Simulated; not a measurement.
Values are calculated unless marked as measured or tabulated.
Species: As1.25+. Configuration: [Ar] 3d10 4s2 4p(up 1, down 0.75) (fractional occupations, a model configuration).

Level of theory: scalar-relativistic Kohn-Sham, SCAN, spin-polarised, spherical densities, finite nucleus; meta-GGA in the generalised Kohn-Sham scheme; Fermi nuclear charge, rms radius 4.0968 fm (a radial shooting solver on a logarithmic mesh with Libxc functionals).

Energy parts (eV):
total: -61522.004
kinetic: 62708.774
electron-nucleus: -147899.379
Hartree: 25949.402
exchange-correlation: -2280.800

Orbitals (lengths in bohr, moments of r in powers of bohr; <r^-3> diverges for s and p1/2; r(90%) holds 90 % of the orbital's charge):
orbital,occ.,eigenvalue (eV),<r^-3>,<r^2>,<r^4>,r(90%)
1s up,1,-11764.62,-,0.002788,0.00002004,0.0813
1s down,1,-11764.61,-,0.002788,0.00002004,0.0813
2s up,1,-1513.029,-,0.04838,0.004060,0.313
2s down,1,-1513.025,-,0.04838,0.004060,0.313
2p up,3,-1325.942,1107,0.03846,0.002978,0.289
2p down,3,-1325.930,1107,0.03846,0.002978,0.289
3s up,1,-208.6004,-,0.4105,0.2700,0.890
3s down,1,-208.5865,-,0.4104,0.2699,0.890
3p up,3,-149.9401,153.2,0.4461,0.3425,0.944
3p down,3,-149.9222,153.2,0.4460,0.3422,0.944
3d up,5,-54.1014,16.91,0.5779,0.7822,1.13
3d down,5,-54.0700,16.92,0.5767,0.7766,1.13
4s up,1,-26.5220,-,3.977,25.05,2.77
4s down,1,-26.1702,-,3.967,24.98,2.77
4p up,1,-15.8359,10.82,5.803,55.58,3.39
4p down,0.75,-15.5096,10.81,5.833,56.41,3.40

The highest occupied level is 4p down at -15.510 eV. The spin density at the nucleus is -0.1268 e/bohr^3 (1s -0.0238, 2s 0.0185, 3s 0.0413, 4s -0.1628). The density falls to 0.001 e/bohr^3 at r = 3.84 bohr. Summed over all electrons, <r^2> = 27.72 bohr^2, which gives a Langevin (diamagnetic) susceptibility term of -22 x 10^-6 cm^3/mol.

The run behind this took 0.39 s of wall time on one thread (processor not recorded).
